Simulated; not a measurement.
C8H14Pt, charge +1, doublet (typed; the unrestricted solution is spin-contaminated), geometry from GFN2-xTB (such geometries of metal compounds can be far from the true shape) (the multiplicity is a formal guess) (core potentials on Pt). Base run: HF/def2-SV(P).

The input:
Input:
```yaml
crystal:
  periodic: [false, false, false]
  atoms:
    - {symbol: Pt, position_ang: [0.22678641, 0.12614378, 0.01315738]}
    - {symbol: C, position_ang: [-1.25928380, -1.61338976, 0.44484247]}
    - {symbol: C, position_ang: [-1.26072526, -1.36201003, -0.98669972]}
    - {symbol: C, position_ang: [-1.77516051, -0.08395167, -1.19422429]}
    - {symbol: C, position_ang: [-2.09115487, 0.47757868, 0.08683748]}
    - {symbol: C, position_ang: [-1.78414682, -0.48464469, 1.08584790]}
    - {symbol: H, position_ang: [-1.03086238, -2.56207329, 0.90570929]}
    - {symbol: H, position_ang: [-1.03933133, -2.09680393, -1.74454302]}
    - {symbol: H, position_ang: [-2.01082404, 0.36498451, -2.14564058]}
    - {symbol: H, position_ang: [-2.59787905, 1.41673710, 0.25037397]}
    - {symbol: H, position_ang: [-2.02186196, -0.39990571, 2.13358929]}
    - {symbol: C, position_ang: [1.10496902, 1.14968287, 1.55503629]}
    - {symbol: H, position_ang: [0.99199387, 0.57025820, 2.47381922]}
    - {symbol: H, position_ang: [0.49555513, 2.06090968, 1.62240179]}
    - {symbol: H, position_ang: [2.15114736, 1.42047763, 1.43119934]}
    - {symbol: C, position_ang: [1.28579692, 1.22492097, -1.34903145]}
    - {symbol: H, position_ang: [0.68047238, 2.13444880, -1.46129972]}
    - {symbol: H, position_ang: [1.30052780, 0.68210483, -2.29731169]}
    - {symbol: H, position_ang: [2.30329973, 1.49832142, -1.07810365]}
    - {symbol: C, position_ang: [1.88619646, -1.11716102, 0.10983573]}
    - {symbol: H, position_ang: [1.81643405, -1.76610109, -0.76683042]}
    - {symbol: H, position_ang: [1.78697877, -1.70148338, 1.02704082]}
    - {symbol: H, position_ang: [2.84606283, -0.60724141, 0.10865281]}
basis:
  gaussian:
    orbitals: def2-SV_P_.json
hamiltonian:
  xc: hf
total_charge: 1
magnetization: {spin_polarized: true, initial_magnetization: 1}
```
The basis file holds def2-SV(P) in the JSON format of the Basis Set Exchange.

Each row names what was changed in the base input (with any setting that the change needs).

```tsv
change	basis functions	E (Eh)	core-seconds (rough)	outcome
base	165	-428.86385	50	converged
basis = def2-SVPD	-	-	-	cut at the time limit
basis = def2-SVP	214	-428.91976	100	converged
```

Totals compare only among sets that treat the same electrons; sets with core potentials leave the core out.
